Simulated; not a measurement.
Values are calculated unless marked as measured or tabulated.
Neutral europium, configuration [Xe] 4f7 6s2. Code: a radial shooting solver on a logarithmic mesh with Libxc functionals. Model: scalar-relativistic Kohn-Sham, r2SCAN, spin-polarised, spherical densities, finite nucleus; open shells are filled with parallel spins first (spin-orbit coupling, left out, can overturn this in heavy ions); meta-GGA in the generalised Kohn-Sham scheme; Fermi nuclear charge, rms radius 5.1115 fm.

Local quantities along the radius. ELF = 1/(1 + alpha^2) is the electron localisation function; alpha = (tau - tau_W)/tau_unif compares the Pauli kinetic energy density with that of the uniform gas (summed over spins). tau is taken from the large components.

| r (bohr) | ELF | alpha |
|---|---|---|
| 0.001771 | 0.999 | 0.02600 |
| 0.002439 | 0.999 | 0.02893 |
| 0.003359 | 0.999 | 0.03409 |
| 0.004662 | 0.998 | 0.04356 |
| 0.006421 | 0.996 | 0.06094 |
| 0.008842 | 0.991 | 0.09644 |
| 0.01218 | 0.969 | 0.1779 |
| 0.01677 | 0.871 | 0.3855 |
| 0.02309 | 0.561 | 0.8850 |
| 0.0318 | 0.328 | 1.432 |
| 0.0438 | 0.470 | 1.061 |
| 0.06031 | 0.721 | 0.6221 |
| 0.08306 | 0.675 | 0.6931 |
| 0.1144 | 0.360 | 1.332 |
| 0.1588 | 0.513 | 0.9751 |
| 0.2187 | 0.748 | 0.5809 |
| 0.3011 | 0.404 | 1.216 |
| 0.4147 | 0.346 | 1.376 |
| 0.5711 | 0.734 | 0.6027 |
| 0.7865 | 0.525 | 0.9510 |
| 1.083 | 0.341 | 1.390 |
| 1.492 | 0.609 | 0.8006 |
| 2.054 | 0.470 | 1.061 |
| 2.829 | 0.099 | 3.018 |
| 3.927 | 0.502 | 0.9957 |
| 5.407 | 0.974 | 0.1635 |
| 7.447 | 0.996 | 0.06248 |
| 10.26 | 0.994 | 0.08057 |
| 14.12 | 0.926 | 0.2817 |

On this mesh the ELF has minima near r = 0.032, 0.14, 0.35, 1.1, 2.8 bohr, which separate the shells, and maxima near 0.071 (0.74), 0.22 (0.75), 0.57 (0.73), 1.8 (0.61), 7.4 (1.00).

The calculation behind this took 0.68 s on one thread (processor not recorded).
